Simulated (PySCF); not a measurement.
Identify the unknown among the candidates.

All candidates are CH9ClSi3.

| technique | computed result |
| --- | --- |
| UV, first state | lowest singlet excitation: 7.07 eV (175 nm, f = 0.013) [TDDFT B3LYP/def2-SVPD] |
| 13C NMR | chemical shifts (computed TMS as zero) by class: -19.9 (1 C) ppm [GIAO HF/pcSseg-2] |
| Dipole | 1.57 D [B3LYP/def2-SVPD] |
| XPS | Si2p3/2 106.9 (×2), Si2p3/2 107.7, Cl2p3/2 205.8, C1s 290.0, Si1s 1846.7 (×2), Si1s 1847.6, Cl1s 2828.4 eV [ΔSCF SCAN, pcX-2 on the ionised atom, pcseg-1 elsewhere, spin-free X2C, 2p3/2 from a spin–orbit splitting computed afterwards within the 2p shell] |
| Polarisability | 107.7 au [B3LYP/def2-SVPD] |
| Valence photoelectron | vertical ionisation energy: 10.39 eV [ΔSCF B3LYP/def2-SVPD] |
| Rotational structure | rotational constants A, B, C: 2.777, 1.137, 0.846 GHz [PBE0-D3(BJ)/def2-SVP] |

The electronic properties come from PySCF, for the isolated species, density fitting. Levels stand in brackets. Isolated species at its PBE0-D3(BJ)/def2-SVP geometry (one conformer only). NMR values are class means; diastereotopic atoms form classes of their own.

Problem. Which candidate is it?
A. `C[SiH2][SiH2][SiH2]Cl`
B. `[SiH3]C([SiH3])[SiH2]Cl`
C. `[SiH3][SiH2][SiH2]CCl`

Solution. B. It is `[SiH3]C([SiH3])[SiH2]Cl`. Numbering: `[SiH3:1][CH:2]([SiH3:3])[SiH2:4][Cl:5]`. Its formula, CH9ClSi3, gives 0 degrees of unsaturation, so no ring and no π bond. The one carbon: sp3 carbon bound to silicon [C2] (-19.9 ppm). The core levels belong to: Si2p3/2 106.9 eV, SiH3 silicon [Si1/Si3]; Si2p3/2 107.7 eV, chlorine-bound silicon [Si4]; Cl2p3/2 205.8 eV, silicon-bound chlorine [Cl5]; C1s 290.0 eV, sp3 carbon bound to silicon [C2]; Si1s 1846.7 eV, SiH3 silicon [Si1/Si3]; Si1s 1847.6 eV, chlorine-bound silicon [Si4]; Cl1s 2828.4 eV, silicon-bound chlorine [Cl5]. One atom of each topological class was ionised and stands for its class. S1 is mainly HOMO→LUMO (weight 0.94); the largest Löwdin shares of the orbital it empties are 0.36 on the silicon-bound chlorine, 0.23 on the sp3 carbon bound to silicon, 0.13 on the chlorine-bound silicon and 0.06 on an SiH3 silicon, of the orbital it fills 0.22 on the chlorine-bound silicon, 0.20 on the silicon-bound chlorine, 0.13 on an SiH3 silicon and 0.08 on an Si–H hydrogen. The optimised geometry has point group C1 and is an asymmetric top.

The others, at the same levels:
- `C[SiH2][SiH2][SiH2]Cl` fails: its computed 13C shifts are -8.2 (1 C) ppm, core binding energies are Si2p3/2 106.3, Si2p3/2 106.3, Si2p3/2 107.4, Cl2p3/2 205.7, C1s 290.3, Si1s 1845.9, Si1s 1846.1, Si1s 1847.2, Cl1s 2828.3 eV and lowest singlet excitation is 5.85 eV (212 nm, f = 0.024) (against 7.07 eV).
- `[SiH3][SiH2][SiH2]CCl` fails: its computed 13C shifts are 25.6 (1 C) ppm, core binding energies are Si2p3/2 106.3, Si2p3/2 106.5, Si2p3/2 106.6, Cl2p3/2 205.9, C1s 291.8, Si1s 1845.9, Si1s 1846.2, Si1s 1846.3, Cl1s 2828.6 eV and lowest singlet excitation is 6.34 eV (195 nm, f = 0.076) (against 7.07 eV).

Each candidate is one conformer, not necessarily the lowest. Dipoles, sizes and rotational constants follow the conformer. The torsions of the flexible species, by atom-mapped SMILES:
- `[SiH3:1][CH:2]([SiH3:3])[SiH2:4][Cl:5]`: Si1–C2–Si4–Cl5 38°
- `[CH3:1][SiH2:2][SiH2:3][SiH2:4][Cl:5]`: C1–Si2–Si3–Si4 41°, Si2–Si3–Si4–Cl5 44°
- `[SiH3:1][SiH2:2][SiH2:3][CH2:4][Cl:5]`: Si1–Si2–Si3–C4 43°, Si2–Si3–C4–Cl5 52°

Cost: 10 timed runs behind this (inputs of 14 atoms) needed 39 s to 5.5 min of wall time each (median 89 s), on one thread of various Arm Neoverse processors. Among them: HF/pcSseg-2 NMR shielding (3 runs), 39 to 70 s each; TDDFT B3LYP/def2-SVPD (3 runs), 2.3 to 5.5 min each; PBE0-D3(BJ)/def2-SVP geometry optimisation, 3.2 min. The times give a sense of scale, and aren't a controlled comparison. The hosts were shared, so the times are rough.
